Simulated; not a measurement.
Results of a calculation; reference values are marked as such.
Species: Yb3+. Configuration: [Xe] 4f13. Level of theory: scalar-relativistic Kohn-Sham, exchange-only PBE, spin-unpolarised, spherical densities, point nucleus (a radial shooting solver on a logarithmic mesh with Libxc functionals).

Radial electron density D(r) = 4 pi r^2 rho(r):

| r (bohr) | D(r) (e/bohr) |
|---|---|
| 0.001083 | 6.850 |
| 0.001433 | 10.55 |
| 0.001896 | 15.99 |
| 0.002488 | 23.46 |
| 0.003292 | 33.89 |
| 0.004356 | 47.19 |
| 0.005718 | 62.20 |
| 0.007566 | 77.77 |
| 0.01001 | 89.95 |
| 0.01324 | 94.84 |
| 0.01739 | 91.46 |
| 0.023 | 84.90 |
| 0.03044 | 86.64 |
| 0.04027 | 103.8 |
| 0.05286 | 123.6 |
| 0.06994 | 123.2 |
| 0.09254 | 102.7 |
| 0.1224 | 99.03 |
| 0.1607 | 113.9 |
| 0.2126 | 97.78 |
| 0.2814 | 60.10 |
| 0.3693 | 58.26 |
| 0.4886 | 64.24 |
| 0.6465 | 42.88 |
| 0.8554 | 22.33 |
| 1.123 | 14.12 |
| 1.486 | 7.913 |
| 1.966 | 2.739 |
| 2.601 | 0.5103 |
| 3.414 | 0.04820 |
| 4.517 | 0.001669 |

D(r) has 4 maxima, at r = 0.0135, 0.0606, 0.169, 0.455 bohr, and minima at 0.0257, 0.110, 0.322 bohr, inside which lie 1.91, 11.14, 29.68 electrons.

Timing: the calculation behind this took 0.19 s of wall time on one thread (processor not recorded).
